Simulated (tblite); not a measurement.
Species: CH9BO2Si2.
Atom-mapped SMILES: `[BH2:1][Si@@H:2]([O:3][CH3:4])[O:5][SiH3:6]` (hydrogens: H7, H8 on B1; H9 on Si2; H10, H11, H12 on C4; H13, H14, H15 on Si6)

Computed with GFN2-xTB (tblite), gas phase: L-BFGS steps from a force-field or distance-geometry start until the largest atomic force falls under 0.01 eV/Å.

At the end of the run (lengths in Å): O5–Si6 1.613, Si2–O5 1.624, Si2–O3 1.639, B1–Si2 1.961, B1–H7 1.171, C4–H10 1.091, C4–H11 1.093, Si2–O5–Si6 159.1°, Si2–O3–C4 127.9°, O3–Si2–O5 102.6°, B1–Si2–O3 113.1°, B1–Si2–O3–C4 -63°, B1–Si2–O5–Si6 -104°, H9–Si2–B1–H7 -68°, H7–B1–Si2–O3 59°.

**Question.** These geometries were met on the way; a selection of coordinates is given. Order them by energy above the end point, lowest first.
A. O5–Si6 1.631, Si2–O5 1.635, Si2–O3 1.645, B1–Si2 1.928, B1–H7 1.167, C4–H10 1.091, C4–H11 1.086, Si2–O5–Si6 125.9°, Si2–O3–C4 119.8°, O3–Si2–O5 103.1°, B1–Si2–O3 105.7°, B1–Si2–O3–C4 -73°, B1–Si2–O5–Si6 -80°, H9–Si2–B1–H7 -14°, H7–B1–Si2–O3 100°
B. O5–Si6 1.628, Si2–O5 1.633, Si2–O3 1.644, B1–Si2 1.980, B1–H7 1.173, C4–H10 1.086, C4–H11 1.096, Si2–O5–Si6 129.2°, Si2–O3–C4 121.2°, O3–Si2–O5 102.0°, B1–Si2–O3 105.8°, B1–Si2–O3–C4 -73°, B1–Si2–O5–Si6 -79°, H9–Si2–B1–H7 -20°, H7–B1–Si2–O3 99°
C. O5–Si6 1.619, Si2–O5 1.630, Si2–O3 1.652, B1–Si2 1.973, B1–H7 1.163, C4–H10 1.083, C4–H11 1.085, Si2–O5–Si6 118.5°, Si2–O3–C4 117.6°, O3–Si2–O5 109.0°, B1–Si2–O3 106.7°, B1–Si2–O3–C4 -74°, B1–Si2–O5–Si6 -87°, H9–Si2–B1–H7 -20°, H7–B1–Si2–O3 94°
D. O5–Si6 1.730, Si2–O5 1.726, Si2–O3 1.717, B1–Si2 1.927, B1–H7 1.200, C4–H10 1.118, C4–H11 1.119, Si2–O5–Si6 111.1°, Si2–O3–C4 111.5°, O3–Si2–O5 110.1°, B1–Si2–O3 109.3°, B1–Si2–O3–C4 -77°, B1–Si2–O5–Si6 -91°, H9–Si2–B1–H7 -27°, H7–B1–Si2–O3 92°
E. O5–Si6 1.619, Si2–O5 1.627, Si2–O3 1.643, B1–Si2 1.971, B1–H7 1.170, C4–H10 1.092, C4–H11 1.092, Si2–O5–Si6 132.6°, Si2–O3–C4 126.3°, O3–Si2–O5 101.5°, B1–Si2–O3 107.0°, B1–Si2–O3–C4 -69°, B1–Si2–O5–Si6 -79°, H9–Si2–B1–H7 -29°, H7–B1–Si2–O3 95°

**Answer.** E (0.117 eV), B (0.196 eV), A (0.329 eV), C (0.535 eV), D (0.979 eV).

| step | E above end (eV) | rms distance from the end, all atoms (Å) | largest force (eV/Å) | rms shift of all bonds from the end (Å) |
| --- | --- | --- | --- | --- |
| 13 | 0.117 | 0.430 | 0.256 | 0.006 |
| 9 | 0.196 | 0.468 | 0.376 | 0.011 |
| 5 | 0.329 | 0.498 | 0.527 | 0.015 |
| 2 | 0.535 | 0.519 | 1.276 | 0.011 |
| 0 | 0.979 | 0.535 | 2.832 | 0.049 |

Rows stand in the order of the answer.

Time and hardware: the GFN2-xTB geometry optimisation behind this (15 atoms in its input) took 0.72 s of wall time on one thread of Arm Neoverse V1, with a peak memory of 0.18 GiB. The host was shared, so the time is rough.
